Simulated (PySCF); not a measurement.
Heavy-atom effects in AuCl3(py) ([Cl][Au]([Cl])([Cl])<-[n]1ccccc1, C$_{5}$H$_{5}$AuCl$_{3}$N)

Bonds: Au1-Cl2 2.306 Å, Au1-Cl3 2.271 Å, Au1-Cl4 2.306 Å, Au1-N5 2.093 Å, N5-C6 1.341 Å, N5-C10 1.341 Å, C6-C7 1.388 Å, C7-C8 1.392 Å, C8-C9 1.392 Å, C9-C10 1.388 Å. C6 carries H11; C7 carries H12; C8 carries H13; C9 carries H14; C10 carries H15.

Method: GIAO shieldings at PBE0/pcSseg-1 (x2c-TZVPall-2c with s functions decontracted on Au, pcSseg-1 with s functions decontracted on Cl), no solvent, finite nuclei, structure from PBE0-D3(BJ)/def2-SVP; PySCF 2.14.0.

Equivalent atoms are averaged.

Isotropic shieldings, spin-free X2C:
```
  atoms  σ (ppm)
    Au1     4597
Cl2/Cl4    637.0
    Cl3    805.8
     N5     -6.9
 C6/C10     25.9
  C7/C9     53.3
     C8     36.7
H11/H15    21.67
H12/H14    23.65
    H13    23.17
```

Q: What does spin–orbit coupling add to each value?

A: 
| atoms | place against the nearest atom past Zn | spin change | σ, full (ppm) |
| --- | --- | --- | --- |
| Au1 | itself | +4677 | 9273 |
| Cl2/Cl4 | bonded | -5.8 | 631.2 |
| Cl3 | bonded | -34.9 | 770.9 |
| N5 | bonded | -7.0 | -13.9 |
| C6/C10 | 2 bonds away | +1.9 | 27.8 |
| C7/C9 | 3 bonds away | -0.3 | 53.0 |
| C8 | 4 bonds away | +0.4 | 37.2 |
| H11/H15 | 3 bonds away | -0.22 | 21.45 |
| H12/H14 | 4 bonds away | +0.01 | 23.65 |
| H13 | 5 bonds away | -0.04 | 23.14 |

Spin change: spin–orbit X2C less spin-free X2C; at a heavy nucleus it also holds the spin-dependent field terms, which shield all compounds of the element alike (a few ppm at F already). Among H and C the largest spin change is at C6/C10 (2 bonds away): shielded by 1.9 ppm, so its chemical shift falls against a spin-free estimate.

Q: How much does spin–orbit coupling lower the total energy, and what happens to the HOMO–LUMO gap?

A: With screened-nuclear spin–orbit coupling the energy falls by 512.5 eV, nearly all of it in the cores of the heavy atoms; the gap goes from 4.08 to 4.11 eV.

Time and hardware: of two timed runs behind this (inputs of 15 atoms), the shorter took 9.7 min of wall time and the longer 43 min, on one thread of Arm Neoverse N1. The hosts were shared, so the times are rough.
